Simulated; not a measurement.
The numbers below are computed, except where a source is named.
Species: Md IV. Configuration: [Rn] 5f12 (the NIST ground configuration).

Level of theory: non-relativistic Kohn-Sham, exchange-only PBE, spin-polarised, spherical densities, point nucleus; open shells are filled with parallel spins first (spin-orbit coupling, left out, can overturn this in heavy ions); relativity is left out, which matters for an element this heavy (a radial shooting solver on a logarithmic mesh with Libxc functionals).

Energy parts (Ry):
| part | energy |
|---|---|
| total | -64055.2314 |
| kinetic | 64055.2313 |
| electron-nucleus | -151848.7133 |
| Hartree | 24739.8578 |
| exchange | -1001.6072 |

Orbitals (lengths in bohr, moments of r in powers of bohr; r(max) is where P^2 peaks; r(90%) holds 90 % of the orbital's charge):
1s down: occ. 1; eigenvalue (Ry) -8964.836; r(max) 0.009938; <1/r> 100.4; r(90%) 0.0266; <r^4> 2.249e-07
1s up: occ. 1; eigenvalue (Ry) -8964.836; r(max) 0.009938; <1/r> 100.4; r(90%) 0.0266; <r^4> 2.249e-07
2s up: occ. 1; eigenvalue (Ry) -1585.848; r(max) 0.05363; <1/r> 23.91; r(90%) 0.0955; <r^4> 0.00003465
2s down: occ. 1; eigenvalue (Ry) -1585.845; r(max) 0.05363; <1/r> 23.91; r(90%) 0.0955; <r^4> 0.00003465
2p up: occ. 3; eigenvalue (Ry) -1539.295; r(max) 0.04145; <1/r> 23.97; r(90%) 0.0846; <r^4> 0.00002136
2p down: occ. 3; eigenvalue (Ry) -1539.293; r(max) 0.04145; <1/r> 23.97; r(90%) 0.0846; <r^4> 0.00002135
3s up: occ. 1; eigenvalue (Ry) -413.0452; r(max) 0.1441; <1/r> 9.496; r(90%) 0.224; <r^4> 0.001082
3s down: occ. 1; eigenvalue (Ry) -413.0123; r(max) 0.1441; <1/r> 9.496; r(90%) 0.224; <r^4> 0.001082
3p up: occ. 3; eigenvalue (Ry) -389.7853; r(max) 0.1347; <1/r> 9.467; r(90%) 0.217; <r^4> 0.0009293
3p down: occ. 3; eigenvalue (Ry) -389.7549; r(max) 0.1347; <1/r> 9.468; r(90%) 0.217; <r^4> 0.0009293
3d up: occ. 5; eigenvalue (Ry) -346.3159; r(max) 0.1046; <1/r> 9.430; r(90%) 0.193; <r^4> 0.0005811
3d down: occ. 5; eigenvalue (Ry) -346.2934; r(max) 0.1046; <1/r> 9.431; r(90%) 0.193; <r^4> 0.0005810
4s up: occ. 1; eigenvalue (Ry) -110.3313; r(max) 0.3105; <1/r> 4.383; r(90%) 0.459; <r^4> 0.01952
4s down: occ. 1; eigenvalue (Ry) -110.3185; r(max) 0.3105; <1/r> 4.383; r(90%) 0.459; <r^4> 0.01951
4p up: occ. 3; eigenvalue (Ry) -99.23006; r(max) 0.3063; <1/r> 4.313; r(90%) 0.461; <r^4> 0.01966
4p down: occ. 3; eigenvalue (Ry) -99.21637; r(max) 0.3063; <1/r> 4.313; r(90%) 0.461; <r^4> 0.01965
4d up: occ. 5; eigenvalue (Ry) -78.43225; r(max) 0.2926; <1/r> 4.176; r(90%) 0.462; <r^4> 0.01942
4d down: occ. 5; eigenvalue (Ry) -78.41596; r(max) 0.2926; <1/r> 4.177; r(90%) 0.462; <r^4> 0.01941
4f up: occ. 7; eigenvalue (Ry) -49.32141; r(max) 0.2436; <1/r> 3.973; r(90%) 0.451; <r^4> 0.01735
4f down: occ. 7; eigenvalue (Ry) -49.29594; r(max) 0.2436; <1/r> 3.973; r(90%) 0.451; <r^4> 0.01734
5s up: occ. 1; eigenvalue (Ry) -25.57890; r(max) 0.6227; <1/r> 2.094; r(90%) 0.916; <r^4> 0.3130
5s down: occ. 1; eigenvalue (Ry) -25.47601; r(max) 0.6224; <1/r> 2.095; r(90%) 0.916; <r^4> 0.3124
5p up: occ. 3; eigenvalue (Ry) -21.01963; r(max) 0.6369; <1/r> 2.006; r(90%) 0.955; <r^4> 0.3671
5p down: occ. 3; eigenvalue (Ry) -20.91416; r(max) 0.6366; <1/r> 2.007; r(90%) 0.955; <r^4> 0.3665
5d up: occ. 5; eigenvalue (Ry) -12.89972; r(max) 0.6706; <1/r> 1.811; r(90%) 1.06; <r^4> 0.5504
5d down: occ. 5; eigenvalue (Ry) -12.79012; r(max) 0.6702; <1/r> 1.812; r(90%) 1.06; <r^4> 0.5506
6s up: occ. 1; eigenvalue (Ry) -4.86180; r(max) 1.330; <1/r> 0.8794; r(90%) 2.08; <r^4> 8.228
6s down: occ. 1; eigenvalue (Ry) -4.80264; r(max) 1.335; <1/r> 0.8740; r(90%) 2.09; <r^4> 8.407
6p up: occ. 3; eigenvalue (Ry) -3.58110; r(max) 1.449; <1/r> 0.7817; r(90%) 2.35; <r^4> 13.31
6p down: occ. 3; eigenvalue (Ry) -3.53506; r(max) 1.456; <1/r> 0.7756; r(90%) 2.37; <r^4> 13.68
5f up: occ. 7; eigenvalue (Ry) -3.21991; r(max) 0.7694; <1/r> 1.363; r(90%) 1.50; <r^4> 2.328
5f down: occ. 5; eigenvalue (Ry) -3.11613; r(max) 0.7691; <1/r> 1.359; r(90%) 1.51; <r^4> 2.423

The highest occupied level is 5f down at -42.397 eV. The density falls to 0.001 e/bohr^3 at r = 3.37 bohr. Summed over all electrons, <r^2> = 50.21 bohr^2, which gives a Langevin (diamagnetic) susceptibility term of -39.8 x 10^-6 cm^3/mol. The spin density at the nucleus is 0.066 e/bohr^3 (1s 0.001, 2s -0.198, 3s -0.395, 4s -0.103, 5s -1.202, 6s 1.963). Virial ratio -V/T = 2.00000. The electron density at the nucleus is 7.46e+05 e/bohr^3. For comparison, the ionisation energy in NIST's Atomic Spectra Database is 40.0 eV (semi-empirical). In exact Kohn-Sham theory the highest level is minus the ionisation energy, but local and semilocal functionals leave it too shallow, through self-interaction and a potential that decays too fast; potentials with the right tail come closer. Spin moment in Bohr magnetons: 2.

Run time: the calculation behind this took 0.34 s (wall time) on one thread (processor not recorded).
